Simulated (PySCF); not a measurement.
These 2 structures share the formula C9H3N3. Level of theory: PySCF 2.14.0, PBE0-D3(BJ)/def2-SVP geometry optimisation, gas phase. Energies are electronic, without zero-point or thermal terms, for one conformer each. No frequencies were run at this level. Point groups hold within 0.08 Å.

Question: Order them by energy at this level, lowest first, and give relative energies in kJ/mol.
A. `N#Cc1cccc(C#N)c1C#N` (1,2,3-tricyanobenzene)
B. 1,2,4-tricyanobenzene, `N#Cc1ccc(C#N)c(C#N)c1`

Answer: B (0.0), A (6.5).

Neighbours about 10 kJ/mol apart or less (N#Cc1ccc(C#N)c(C#N)c1 and N#Cc1cccc(C#N)c1C#N) can change places with a better method, another conformer or zero-point energy.

| SMILES | E (Eh) | E rel (kJ/mol) | dipole (D) | point group | A, B, C (MHz) |
| --- | --- | --- | --- | --- | --- |
| N#Cc1ccc(C#N)c(C#N)c1 | -508.00746 | 0.0 | 3.73 | Cs | 1886, 631.5, 473.0 |
| N#Cc1cccc(C#N)c1C#N | -508.00500 | 6.5 | 7.45 | C2v | 1415, 890.7, 546.6 |

Q: How do the relative energies change in single points at PBE0/pcSseg-1 (no added dispersion term) on the same geometries?

A: 
| SMILES | PBE0-D3(BJ)/def2-SVP (kJ/mol) | PBE0/pcSseg-1 (kJ/mol) | shift |
| --- | --- | --- | --- |
| N#Cc1ccc(C#N)c(C#N)c1 | 0.0 | 0.0 | 0.0 |
| N#Cc1cccc(C#N)c1C#N | 6.5 | 8.6 | +2.1 |

Each column counts from its own lowest isomer. The order is unchanged; the largest shift is 2.1 kJ/mol.

Wall time of the runs with 15 atoms in the input: PBE0/pcSseg-1 NMR shielding (2 runs), 12 to 24 s each; PBE0-D3(BJ)/def2-SVP geometry optimisation (2 runs), 44 to 78 s each. They ran on 2 threads of AMD EPYC 9R45 or Intel Xeon Platinum 8488C. The times give a sense of scale, and aren't a controlled comparison. The hosts were shared with other jobs, which can slow a run.
